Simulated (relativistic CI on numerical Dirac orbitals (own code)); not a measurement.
## Line list: Forbidden lines, Lv⁹⁹⁺

Calculated at this level of theory: Dirac-Coulomb-Breit CI, orbitals from a KLI potential per configuration, model QED (radiative potential, 1s self-energy scaled to tabulated hydrogen-like ionisation energies up to Z = 110 and extrapolated), unscaled Slater integrals (own radial code, finite nucleus).

Configuration list (outside the closed core [Ne]): 3s2 3p5, 3s2 3p4 3d, 3s 3p6, 3s 3p5 3d, 3s 3p4 3d2, 3p6 3d, 3s2 3p4 4s, 3s2 3p3 3d 4p, 3s2 3p4 4p, 3s 3p4 3d 4s, 3s2 3p4 4d, 3s2 3p4 4f, 3p6 4s, 3s2 3p3 3d 4s, 3s2 3p2 3d2 4s, 3s 3p3 3d2 4s, 3s2 3p2 3d 4s2, 3s2 3p2 3d 4s 4p, 3s2 3p2 3d 4s 4d. Double excitations out of closed p, d and f shells are left out; levels of such configurations are missing from the list, as are those of other unlisted configurations, and high levels can miss mixing partners.

| λ vac (Å) | Lower | Upper | Type | A (s⁻¹) | E lower (Ry) | E upper (Ry) |
| --- | --- | --- | --- | --- | --- | --- |
| 3.3908 | 3s2 3p4 3d 4F_9/2 [8] | 3s2 3p4 3d 2F_7/2 [34] | M1 | 1.22e+11 | 77.108 | 345.855 |
| 3.4106 | 3s2 3p4 3d 2F_7/2 [7] | 3s2 3p4 3d 2F_5/2 [32] | M1 | 2.25e+11 | 76.963 | 344.152 |
| 3.4149 | 3s2 3p4 3d 2F_7/2 [7] | 3s2 3p4 3d 2G_9/2 [31] | M1 | 3.22e+10 | 76.963 | 343.812 |
| 3.4168 | 3s2 3p4 3d 4F_9/2 [8] | 3s2 3p4 3d 2G_9/2 [31] | E2 | 3.83e+10 | 77.108 | 343.812 |
| 3.4168 | 3s2 3p4 3d 4F_9/2 [8] | 3s2 3p4 3d 2G_9/2 [31] | M1 | 1.42e+11 | 77.108 | 343.812 |
| 3.4184 | 3s2 3p4 3d 2D_5/2 [12] | 3s2 3p4 3d 2D_3/2 [35] | M1 | 2.40e+11 | 82.670 | 349.244 |
| 3.4191 | 3s2 3p5 2P°_3/2 [1] | 3s2 3p5 2P°_1/2 [13] | E2 | 1.03e+11 | 0.000 | 266.523 |
| 3.4191 | 3s2 3p5 2P°_3/2 [1] | 3s2 3p5 2P°_1/2 [13] | M1 | 3.48e+11 | 0.000 | 266.523 |
| 3.4275 | 3s2 3p4 3d 2F_7/2 [4] | 3s2 3p4 3d 4F_5/2 [18] | M1 | 2.35e+11 | 31.950 | 297.820 |
| 3.4286 | 3s2 3p4 3d 2F_7/2 [4] | 3s2 3p4 3d 2G_7/2 [17] | E2 | 4.42e+10 | 31.950 | 297.731 |
| 3.4286 | 3s2 3p4 3d 2F_7/2 [4] | 3s2 3p4 3d 2G_7/2 [17] | M1 | 1.48e+11 | 31.950 | 297.731 |
| 3.4329 | 3s2 3p4 3d 2F_7/2 [7] | 3s2 3p4 3d 4D_7/2 [29] | M1 | 1.08e+11 | 76.963 | 342.416 |
| 3.4347 | 3s2 3p4 3d 4F_9/2 [8] | 3s2 3p4 3d 4D_7/2 [29] | M1 | 1.36e+11 | 77.108 | 342.416 |
| 3.4361 | 3s2 3p4 3d 4D_5/2 [3] | 3s2 3p4 3d 4F_3/2 [16] | M1 | 2.42e+11 | 31.917 | 297.123 |
| 3.4379 | 3s2 3p4 3d 2P_1/2 [9] | 3s2 3p4 3d 2P_3/2 [30] | M1 | 1.54e+11 | 78.585 | 343.650 |
| 3.4546 | 3s2 3p4 3d 2D_5/2 [10] | 3s2 3p4 3d 2D_5/2 [33] | M1 | 1.19e+11 | 81.142 | 344.926 |
| 3.4648 | 3s2 3p4 3d 2D_5/2 [10] | 3s2 3p4 3d 2F_5/2 [32] | M1 | 1.04e+11 | 81.142 | 344.152 |
| 3.4673 | 3s2 3p4 3d 2P_3/2 [11] | 3s2 3p4 3d 2D_5/2 [33] | M1 | 1.04e+11 | 82.105 | 344.926 |
| 3.4757 | 3s2 3p4 3d 2D_3/2 [6] | 3s2 3p4 3d 4F_3/2 [16] | M1 | 1.01e+11 | 34.941 | 297.123 |
| 3.5083 | 3s2 3p4 3d 2D_5/2 [12] | 3s2 3p4 3d 4D_7/2 [29] | M1 | 1.07e+11 | 82.670 | 342.416 |

Terms are leading LS components. Brackets give the number of a level in order of energy, since labels repeat. The list gives strong lines, with weight on those to low levels, among the lowest 200 of 2276 levels, so that lines to higher ones, which can be the strongest, are missing. Levels whose partners in the same complex of configurations lie outside the list can be far off, and so can their lines. Rates are taken at the computed energies, electric ones in the length gauge.

At this charge energies of transitions that change n are usually good to better than 1 %, and those within a shell (Δn = 0) to a few per cent.

LS names give the leading component of a level, which can be under half, so a name can repeat, a term be missing and a line seem to break the LS rules.

Timing: the calculation behind this took 1.2 s of wall time on one thread of Arm Neoverse V2. The host was shared with other jobs, which can slow a run.
